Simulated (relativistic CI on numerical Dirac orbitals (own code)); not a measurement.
## Ra27+: sensitivity of the levels to the model

Base calculation: Dirac-Coulomb-Breit CI, separate exchange-only KLI orbitals for each configuration, a model potential for QED, unscaled Slater integrals.

Configurations in the expansion (outside the closed core [Kr] 4d10): 4f¹⁴5s, 4f¹⁴5p, 4f¹³5s², 4f¹⁴5d, 4f¹²5s5p², 4f¹³5s5p, 4f¹⁴5f, 4f¹²5s²5p, 4f¹³5p², 4f¹⁴5g, 4f¹²5s5d², 4f¹²5s²5d, 4f¹³5p5d, 4f¹³5s5d, 4f¹⁴6s, 4f¹²5s5p5d. Levels of other configurations are missing.

Variants: (1) Breit term removed. Shifts of the energy above 4f¹⁴5s ²S1/2, in cm⁻¹, for the lowest level and the first level of each name with at least 55 % of one term (blank where a level changes its place among those of its configuration and J or its character, or is not in the variant):

```
          Level     Base   Δ(1)
   4f¹⁴5s ²S1/2        0      0
  4f¹⁴5p ²P°1/2   485398  -3888
 4f¹³5s² ²F°7/2   824293  -6586
 4f¹³5s² ²F°5/2   891903  -4194
  4f¹⁴5p ²P°3/2   916199   +721
 4f¹³5s5p ⁴G5/2  1318596  -8006
   4f¹⁴5d ²D3/2  1674991  +2548
4f¹³5s5p ⁴G11/2  1679823  -5481
 4f¹³5s5p ²D3/2  1690537  -5719
 4f¹³5s5p ⁴F9/2  1701765  -5669
 4f¹³5s5p ⁴D1/2  1737684  -3563
   4f¹⁴5d ²D5/2  1751465  +1469
 4f¹³5s5p ²G9/2  1756467  -3368
 4f¹³5s5p ²F5/2  1855036  -3440
```

At this charge energies of transitions that change n are usually good to better than 1 %, and those within a shell (Δn = 0) to a few per cent.

Ionisation energy from the two ground configurations alone: base 873.67 eV; Breit term removed 874.488 eV. The NIST ASD value (theoretical) is 900 eV. The gap of more than 2 % comes from missing correlation, or from a tabulated value that is itself an estimate.

LS names give the leading component of a level, which can be under half, so a name can repeat, a term be missing and a line seem to break the LS rules.

Timing: of two timed runs behind this, the shorter took 4.8 s of wall time and the longer 5.4 s, on one thread (processor not recorded).
